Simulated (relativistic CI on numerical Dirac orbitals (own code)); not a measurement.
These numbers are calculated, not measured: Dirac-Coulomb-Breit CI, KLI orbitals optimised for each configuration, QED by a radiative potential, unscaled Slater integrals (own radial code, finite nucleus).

The strongest absorption lines from the ground level of an ion, among the configurations computed and to levels below about 827 eV (vacuum wavelength in nm, gf): 2.1900 (0.8), 2.2168 (3.1), 2.5606 (4), 2.5627 (2.9), 2.5640 (6.3), 2.9586 (1.4), 5.1518 (5.8), 5.2396 (2.8).

**Question.** Which ion is it?
A. Fl⁴⁹⁺
B. Og⁵¹⁺
C. Sg³⁹⁺
D. Fl⁴⁷⁺

**Answer.** D. Fl⁴⁷⁺ has 67 electrons and the ground level 4f¹⁴5s²5p⁵ ²P°3/2; the strongest line goes to 4f¹⁴5s²5p⁴5d ²D5/2. The pattern of lines fixes the number of electrons, and along that sequence the line energies rise steadily with the charge (about as its square where n changes within one kind of shell, about linearly where n is kept but much faster in heavy ions where fine structure, which grows about as Z⁴, sets the gap, and irregularly where shells cross), which fixes Z. Configurations outside the model, such as inner-shell arrays, can give stronger lines. At this charge energies of transitions that change n are usually good to better than 1 %, and those within a shell (Δn = 0) to a few per cent.

LS names give the leading component of a level, which can be under half, so a name can repeat, a term be missing and a line seem to break the LS rules.

Timing: the run behind this took 0.77 s of wall time on one thread of Intel Xeon 6975P-C (Granite Rapids). The host was shared with other jobs.
